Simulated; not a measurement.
A set of 12 reactions (group exchange), with CCSD(T)/CBS values in kJ/mol:

```
                                                                        reaction      ΔE
                    `[CH3][Sb]([CH3])[SH]` + BH₃ → `[BH2][Sb]([CH3])[CH3]` + H₂S    53.3
         `[AlH2][CH]1O[SiH2]1` + `CCC(O)Cl` → `CC[CH](O)[AlH2]` + `ClC1O[SiH2]1`    63.2
                                     `F[SiH2]C(F)S` + BH₃ → `BC(F)[SiH2]F` + H₂S   -60.2
`[CH3][Al]1[CH2][SiH2]1` + `FB(F)[SiH3]` → `C[SiH2]B(F)F` + `[CH2]1[AlH][SiH2]1`     6.7
                            `C[CH]([GeH3])Br` + `CBF` → `FB[CH2][GeH3]` + `CCBr`   -16.1
                     `CS[SiH2][SeH]` + `FC1C=N1` → `CS[SiH3]` + `FC1([SeH])C=N1`   121.1
                     `[NH2][Al]([NH2])[F]` + `C#C` → `C#[C][Al]([NH2])[F]` + NH₃    20.9
                           `C=CC(=O)O` + `C#C[SiH3]` → `C#C[SiH2]C(=O)O` + `C=C`    13.2
                           `F[SiH2][InH2]` + `C=NO` → `O[SiH2]F` + `C=[N][InH2]`  -268.3
                     `[OH][GeH2][TeH]` + `C=CCl` → `C=C(Cl)[TeH]` + `[OH][GeH3]`   109.2
             `C[N](C)[SnH2][OH]` + `BC(C)=O` → `[BH2][SnH2][OH]` + `CC(=O)N(C)C`   -28.9
             `C[N]([SiH3])[AlH][F]` + `C=CSC` → `C[S][AlH][F]` + `C=CN(C)[SiH3]`   -17.5
```

Program: an electronic-structure code. Geometries: PBE0-D4/def2-TZVP. ΔE: electronic, gas phase. CCSD(T)/CBS adds triple-zeta CCSD(T) − MP2 to the extrapolated MP2 energy (def2 sets, frozen cores). This one scheme is used for every species. Functionals use def2-TZVPP. B3LYP here is the variant with VWN-RPA as its local correlation; programs differ in this. def2 core potentials past Kr. For Br, Ge, In, Sb, Se, Sn, Te outer-core shells are correlated without core-valence functions, which leaves a few kJ/mol of doubt a bond. Scalar relativity is left out up to krypton. One conformer a species, not always the lowest. Close contacts that the SMILES don't draw, and that count in the energies: O···B 1.75 Å in `BC(C)=O`.

Question: Give the mean, mean absolute and largest difference (level minus CCSD(T)/CBS, kJ/mol) for: PBE-D4, r2SCAN-D4, B3LYP-D4, ωB97X-V, B2PLYP, PBE, r2SCAN, MP2/def2-TZVPP, CCSD/def2-TZVPP, CCSD(T)/def2-TZVPP, HF/def2-QZVPP, MP2/def2-QZVPP, HF/CBS(def2), CCSD/CBS(def2). (Estimate.)

Answer: The calculation gave: 
```tsv
level	mean	mean absolute	largest
PBE-D4	1.1	7.8	49.2
r2SCAN-D4	0.7	5.4	22.2
B3LYP-D4	0.3	4.3	19.0
ωB97X-V	0.0	4.6	20.6
B2PLYP	-0.5	2.5	-5.6
PBE	0.9	8.9	50.3
r2SCAN	0.7	5.7	22.4
MP2/def2-TZVPP	-1.2	3.0	-16.1
CCSD/def2-TZVPP	-1.7	3.1	-9.0
CCSD(T)/def2-TZVPP	-1.4	2.8	-7.9
HF/def2-QZVPP	-2.2	9.4	-33.5
MP2/def2-QZVPP	-0.4	3.3	-19.6
HF/CBS(def2)	-2.2	9.4	-33.3
CCSD/CBS(def2)	-0.4	1.8	-5.4
```

The largest T1 diagnostic in the set is 0.017, for `BC(C)=O` (customary mark 0.02).

CCSD(T)/CBS is a level of theory with its own doubt, and the functionals carry their triple-zeta basis error, so these figures describe this set and don't rank the functionals.

Wall-clock times of runs on species here (3 to 15 atoms): PBE-D4/def2-TZVPP single point (46 runs), 0.2 to 9.5 s each on 2 to 4 threads, plus one NVIDIA H100 GPU for 2 of the runs; r2SCAN-D4/def2-TZVPP single point (46 runs), 0.45 to 11 s each on 2 to 4 threads, plus one NVIDIA H100 GPU for 2 of the runs; MP2/def2-QZVPP single point (35 runs), 3.3 to 40 s each on 2 to 4 threads, plus one NVIDIA H100 GPU for 3 of the runs; PBE0-D4/def2-TZVP vibrational analysis (37 runs), 2.9 s to 5.4 min each on 2 to 4 threads, plus one NVIDIA H100 GPU for one of the runs. They ran on various AMD EPYC, Arm Neoverse and Intel Xeon processors (where recorded). Some hosts and some GPUs were shared, so the times are rough. The program was a development build.
